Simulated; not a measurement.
`B[CH2][GaH][CH3]` + `C=C=NC` → `BN=C=C` + `C[CH2][GaH][CH3]`  (formal exchange of groups at a B–C bond)

Computed with an electronic-structure code on PBE0-D4/def2-TZVP structures; ΔE is electronic, products minus reactants. CCSD(T)/CBS adds triple-zeta CCSD(T) − MP2 to the extrapolated MP2 energy (def2 sets, frozen cores). Functionals use def2-TZVPP. For Ga outer-core shells are correlated without core-valence functions, which leaves a few kJ/mol of doubt a bond. Scalar relativity is left out up to krypton. One conformer a species, not always the lowest.

```
             level  ΔE (kJ/mol)  difference from CCSD(T)/CBS
            PBE-D4        -96.4                         -5.9
         r2SCAN-D4        -96.1                         -5.6
           PBE0-D4        -93.5                         -3.0
           ωB97X-V        -88.4                          2.1
            B2PLYP        -94.9                         -4.4
               PBE        -96.9                         -6.4
              PBE0        -94.0                         -3.5
     HF/def2-TZVPP        -90.9                         -0.4
SCS-MP2/def2-TZVPP        -87.9                          2.6
   CCSD/def2-TZVPP        -88.7                          1.8
CCSD(T)/def2-TZVPP        -88.2                          2.3
     HF/def2-QZVPP        -90.9                         -0.4
    MP2/def2-QZVPP        -90.3                          0.2
      HF/CBS(def2)        -90.9                         -0.4
     MP2/CBS(def2)        -91.3                         -0.8
    CCSD/CBS(def2)        -91.0                         -0.5
       CCSD(T)/CBS        -90.5                            0
```

Largest T1 diagnostic among the species: 0.017.

CCSD(T)/CBS has its own doubt, a few kJ/mol and more with outer-core shells, so smaller differences from it don't rank the levels.

Wall times of runs on species here (8 to 13 atoms): PBE-D4/def2-TZVPP single point (4 runs), 1.6 to 2.6 s each; PBE0-D4/def2-TZVPP single point (4 runs), 1.6 to 3 s each; wB97X-V/def2-TZVPP single point (4 runs), 4.8 to 8 s each; MP2/def2-QZVPP single point (4 runs), 9.5 to 24 s each; PBE0-D4/def2-TZVP vibrational analysis (3 runs), 59 s to 2.6 min each; CCSD(T)/def2-TZVPP single point (4 runs), 27 s to 3.1 min each. They ran on 2 to 4 threads of Arm Neoverse V1 or Arm Neoverse V2 (where recorded). Some hosts were shared, so the times are rough. The program was a development build.
